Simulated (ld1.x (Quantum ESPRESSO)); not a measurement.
## einsteinium: TM pseudisation with PBE, scalar-relativistic reference atom.

```
Element                 : Es (Z = 99)
Generator               : ld1.x (Quantum ESPRESSO) 7.5
Type                    : norm-conserving Troullier–Martins (Kleinman–Bylander form)
Functional              : PBE
Relativity              : scalar-relativistic
Frozen core             : [Xe] 4f14 5d10 6s2
Valence charge          : 19
Reference configuration : 5f11 6p6 6d0 7s2 7p0
Partial waves           : 7s (bound): rc 3.25 bohr; 6p (bound): rc 2.75 bohr; 6d (bound, empty): rc 3.20 bohr; 5f (bound): rc 1.45 bohr
Local potential         : all-electron potential smoothed inside 1.80 bohr (lloc = -1)
Core correction         : none
```

All-electron outer shells of the reference configuration (PBE, scalar-relativistic, ld1.x):

```csv
shell,level (eV),outermost node (bohr),outermost maximum (bohr)
5d,-131.47,0.38,0.69
6s,-58.16,0.67,1.17
6p,-24.53,0.77,1.43
5f,-4.53,0.38,0.84
7s,-4.01,1.53,3.25
7p,-0.85,2.02,5.10
6d,-0.63,0.93,2.44
```

Calculated quality:

```
Cutoffs needed      : 140 Ry and 230 Ry (the cutoffs (Ry, on a coarse ladder) from which the occupation-weighted sum of valence levels, in a spherical-Bessel basis at the reference potential, stays within 10 and 1 mRy of its value at 400 Ry)
Ghost test          : ghost state, extra bound levels that the all-electron valence spectrum of the same l lacks: s at -114.4 eV; a true bound ghost makes a file unfit for plane-wave use (spherical-Bessel basis up to 400 Ry, 20 bohr box)
Configuration tests : 1 of 7 tests not solved or not reliable; not counted: 5f10 6p6 6d1 7s2 7p0 (solver errors, printed error -27.8 eV)
```

Generation and tests took about 4.2 s on one core of a shared server CPU.
